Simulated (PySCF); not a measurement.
PySCF input (M06-2X/def2-TZVPD):

```python
from pyscf import gto, scf, dft

mol = gto.M(
    atom='''
    B    -0.00000000   -0.00000000   -0.76882028
    N     0.00000000    0.00000000    0.54915734
    ''',
    basis='def2-tzvpd',
    charge=0,
    spin=2,
    symmetry='C2v',
    verbose=4,
)

mf = dft.UKS(mol, xc='m062x').density_fit(auxbasis='def2-universal-jkfit')
mf.grids.level = 4
mf.conv_tol = 1e-9
mf.max_cycle = 100
mf.max_memory = 1500
mf.kernel()
if not mf.converged:
    mf = mf.newton()
    mf.kernel(mf.make_rdm1())
mf.analyze()
```

Output:

```
PySCF version 2.14.0

[INPUT] verbose = 4
[INPUT] num. atoms = 2
[INPUT] num. electrons = 12
[INPUT] charge = 0
[INPUT] spin (= nelec alpha-beta = 2S) = 2
[INPUT] symmetry C2v subgroup None
[INPUT] Mole.unit = angstrom
[INPUT] Symbol           X                Y                Z      unit          X                Y                Z       unit  Magmom
[INPUT]  1 B      0.000000000000   0.000000000000  -0.768820280000 AA    0.000000000000   0.000000000000  -1.452859768211 Bohr   0.0
[INPUT]  2 N      0.000000000000   0.000000000000   0.549157340000 AA    0.000000000000   0.000000000000   1.037756971895 Bohr   0.0

nuclear repulsion = 14.0527442204975
point group symmetry = Coov, use subgroup C2v
symmetry origin: [ 0.00000000e+00  0.00000000e+00 -3.14954337e-09]
symmetry axis x: [1. 0. 0.]
symmetry axis y: [0. 1. 0.]
symmetry axis z: [0. 0. 1.]
num. orbitals of irrep A1 = 34
num. orbitals of irrep A2 = 8
num. orbitals of irrep B1 = 16
num. orbitals of irrep B2 = 16
number of shells = 26
number of NR pGTOs = 104
number of NR cGTOs = 74
basis = def2-tzvpd
ecp = {}

******** <class 'pyscf.df.df_jk.DFSymAdaptedUKS'> ********
method = DFSymAdaptedUKS
initial guess = minao
damping factor = 0
level_shift factor = 0
DIIS = <class 'pyscf.scf.diis.CDIIS'>
diis_start_cycle = 1
diis_space = 8
diis_damp = 0
SCF conv_tol = 1e-09
SCF conv_tol_grad = None
SCF max_cycles = 100
direct_scf = False
number electrons alpha = 7  beta = 5
XC library pyscf.dft.libxc version 7.1.2
    S. Lehtola, C. Steigemann, M. J. T. Oliveira, and M. A. L. Marques,  SoftwareX 7, 1–5 (2018)
XC functionals = m062x
    Y. Zhao and D. G. Truhlar,  Theor. Chem. Acc. 120, 215 (2008)
    Y. Zhao and D. G. Truhlar,  Theor. Chem. Acc. 120, 215 (2008)
radial grids:
    Treutler-Ahlrichs [JCP 102, 346 (1995); DOI:10.1063/1.469408] (M4) radial grids

becke partition: Becke, JCP 88, 2547 (1988); DOI:10.1063/1.454033
pruning grids: <function nwchem_prune>
grids dens level: 4
symmetrized grids: C2v
atomic radii adjust function: <function treutler_atomic_radii_adjust>
small_rho_cutoff = 0
Freeze 0 electrons in irreps []
    12 free electrons in irreps A1 A2 B1 B2
Set gradient conv threshold to 3.16228e-05
[...]
beta  HOMO (B1) = -0.363843178794153  LUMO (A1) = -0.161685634878777
  HOMO = -0.363843178794  LUMO = -0.161685634879  gap/eV = 5.50099
Extra cycle  E= -79.4133051689211  delta_E= -7.66e-12  |g|= 8.17e-06  |ddm|= 2.46e-05
converged SCF energy = -79.4133051689211  <S^2> = 2.0049466  2S+1 = 3.0032959
**** SCF Summaries ****
Total Energy =                         -79.413305168921113
Nuclear Repulsion Energy =              14.052744220497459
One-electron Energy =                 -134.486395758944553
Two-electron Energy =                   41.020346369525974
Two-electron Coulomb Energy =           51.819107515539322
DFT Exchange-Correlation Energy =      -10.798761146013348
HOMO-LUMO gap [eV] =                     5.500986964336389
Wave-function symmetry = B2
alpha occupancy for each irrep:     A1   A2   B1   B2
                                     5    0    1    1
beta  occupancy for each irrep:     A1   A2   B1   B2
                                     4    0    1    0
**** MO energy ****
alpha MO #1 (A1 #1), energy= -14.7973878033003 occ= 1
alpha MO #2 (A1 #2), energy= -7.13607583028167 occ= 1
alpha MO #3 (A1 #3), energy= -0.94941905741468 occ= 1
alpha MO #4 (A1 #4), energy= -0.483858403182012 occ= 1
alpha MO #5 (B2 #1), energy= -0.426347510331701 occ= 1
alpha MO #6 (B1 #1), energy= -0.391482839065922 occ= 1
alpha MO #7 (A1 #5), energy= -0.384643353689897 occ= 1
alpha MO #8 (B2 #2), energy= -0.00020632427935402 occ= 0
alpha MO #9 (A1 #6), energy= 0.0136026711798376 occ= 0
alpha MO #10 (B1 #2), energy= 0.0172924778495162 occ= 0
alpha MO #11 (A1 #7), energy= 0.0905170982562638 occ= 0
alpha MO #12 (A1 #8), energy= 0.13626579969547 occ= 0
alpha MO #13 (A2 #1), energy= 0.137179732158066 occ= 0
alpha MO #14 (B1 #3), energy= 0.143182589284319 occ= 0
alpha MO #15 (B2 #3), energy= 0.143553911937145 occ= 0
alpha MO #16 (A1 #9), energy= 0.149164929494904 occ= 0
alpha MO #17 (B2 #4), energy= 0.17160545934371 occ= 0
alpha MO #18 (B1 #4), energy= 0.178438741253291 occ= 0
alpha MO #19 (A1 #10), energy= 0.219196465342024 occ= 0
alpha MO #20 (A1 #11), energy= 0.232777214240448 occ= 0
alpha MO #21 (A1 #12), energy= 0.378153616440184 occ= 0
alpha MO #22 (A2 #2), energy= 0.39800405771338 occ= 0
alpha MO #23 (A1 #13), energy= 0.399008659070772 occ= 0
alpha MO #24 (B1 #5), energy= 0.42643472300691 occ= 0
alpha MO #25 (B2 #5), energy= 0.427550753991263 occ= 0
alpha MO #26 (A1 #14), energy= 0.550415765819731 occ= 0
alpha MO #27 (A2 #3), energy= 0.557940136944279 occ= 0
alpha MO #28 (A1 #15), energy= 0.559036000499844 occ= 0
alpha MO #29 (B2 #6), energy= 0.5881473020909 occ= 0
alpha MO #30 (A1 #16), energy= 0.598347733132126 occ= 0
alpha MO #31 (B1 #6), energy= 0.599807448199435 occ= 0
alpha MO #32 (B2 #7), energy= 0.642997757688053 occ= 0
alpha MO #33 (B1 #7), energy= 0.65327830724712 occ= 0
alpha MO #34 (A1 #17), energy= 0.679399600526372 occ= 0
alpha MO #35 (A1 #18), energy= 0.852459863258744 occ= 0
alpha MO #36 (A1 #19), energy= 0.899409910135175 occ= 0
alpha MO #37 (B2 #8), energy= 1.06341183303858 occ= 0
alpha MO #38 (B1 #8), energy= 1.07189603368112 occ= 0
alpha MO #39 (A1 #20), energy= 1.30207410292189 occ= 0
alpha MO #40 (A1 #21), energy= 1.31176807603584 occ= 0
alpha MO #41 (A2 #4), energy= 1.31224196097796 occ= 0
alpha MO #42 (B2 #9), energy= 1.40059467676675 occ= 0
alpha MO #43 (B1 #9), energy= 1.41734097184177 occ= 0
alpha MO #44 (B2 #10), energy= 1.66782163877057 occ= 0
alpha MO #45 (B1 #10), energy= 1.66829624842513 occ= 0
alpha MO #46 (A1 #22), energy= 1.74024060152813 occ= 0
alpha MO #47 (A1 #23), energy= 1.84733727389656 occ= 0
alpha MO #48 (A2 #5), energy= 1.84747978314462 occ= 0
alpha MO #49 (A1 #24), energy= 1.86563740940298 occ= 0
alpha MO #50 (A2 #6), energy= 1.86572623242035 occ= 0
alpha MO #51 (B2 #11), energy= 1.93757505606237 occ= 0
alpha MO #52 (B1 #11), energy= 1.94756667630706 occ= 0
alpha MO #53 (A1 #25), energy= 2.0045128027634 occ= 0
alpha MO #54 (B2 #12), energy= 2.15419716615397 occ= 0
alpha MO #55 (B1 #12), energy= 2.17877673816165 occ= 0
alpha MO #56 (A1 #26), energy= 2.26455733172569 occ= 0
alpha MO #57 (B2 #13), energy= 2.51922936928675 occ= 0
alpha MO #58 (B1 #13), energy= 2.54087891890965 occ= 0
alpha MO #59 (A1 #27), energy= 2.7182841377364 occ= 0
alpha MO #60 (A1 #28), energy= 3.13543549350785 occ= 0
alpha MO #61 (B2 #14), energy= 3.89575110306695 occ= 0
alpha MO #62 (B1 #14), energy= 3.89636224243629 occ= 0
alpha MO #63 (A2 #7), energy= 4.1581982910965 occ= 0
alpha MO #64 (A1 #29), energy= 4.1586916091002 occ= 0
alpha MO #65 (B2 #15), energy= 4.48274271350284 occ= 0
alpha MO #66 (B1 #15), energy= 4.52620850063781 occ= 0
alpha MO #67 (A1 #30), energy= 4.636427295896 occ= 0
alpha MO #68 (A2 #8), energy= 4.63950789175753 occ= 0
alpha MO #69 (A1 #31), energy= 4.78884364111913 occ= 0
alpha MO #70 (B2 #16), energy= 4.88864422107406 occ= 0
alpha MO #71 (B1 #16), energy= 4.92362271012438 occ= 0
alpha MO #72 (A1 #32), energy= 5.20943814682529 occ= 0
alpha MO #73 (A1 #33), energy= 13.9032835276698 occ= 0
alpha MO #74 (A1 #34), energy= 31.8284981413495 occ= 0
beta  MO #1 (A1 #1), energy= -14.7899912770843 occ= 1
beta  MO #2 (A1 #2), energy= -7.1246804660234 occ= 1
beta  MO #3 (A1 #3), energy= -0.879968008422162 occ= 1
beta  MO #4 (A1 #4), energy= -0.421994198715533 occ= 1
beta  MO #5 (B1 #1), energy= -0.363843178794153 occ= 1
beta  MO #6 (A1 #5), energy= -0.161685634878777 occ= 0
beta  MO #7 (B2 #1), energy= -0.152429991970086 occ= 0
beta  MO #8 (B2 #2), energy= 0.0166845195783099 occ= 0
beta  MO #9 (B1 #2), energy= 0.0182744599241222 occ= 0
beta  MO #10 (A1 #6), energy= 0.0284852897799226 occ= 0
beta  MO #11 (A1 #7), energy= 0.0452657818992126 occ= 0
beta  MO #12 (A1 #8), energy= 0.10161958661028 occ= 0
beta  MO #13 (A2 #1), energy= 0.111468044203267 occ= 0
beta  MO #14 (B2 #3), energy= 0.123890940360024 occ= 0
beta  MO #15 (B1 #3), energy= 0.138319533836118 occ= 0
beta  MO #16 (A1 #9), energy= 0.138555710819919 occ= 0
beta  MO #17 (B1 #4), energy= 0.166932899830043 occ= 0
beta  MO #18 (B2 #4), energy= 0.183050027751124 occ= 0
beta  MO #19 (A1 #10), energy= 0.185652830641999 occ= 0
beta  MO #20 (A1 #11), energy= 0.211423118024371 occ= 0
beta  MO #21 (A1 #12), energy= 0.327547184686461 occ= 0
beta  MO #22 (A1 #13), energy= 0.36356957908697 occ= 0
beta  MO #23 (A2 #2), energy= 0.383461993309005 occ= 0
beta  MO #24 (B2 #5), energy= 0.387910322699957 occ= 0
beta  MO #25 (B1 #5), energy= 0.419024100161555 occ= 0
beta  MO #26 (A1 #14), energy= 0.506527573769008 occ= 0
beta  MO #27 (A2 #3), energy= 0.521703845812397 occ= 0
beta  MO #28 (B2 #6), energy= 0.52698557855485 occ= 0
[...]
```
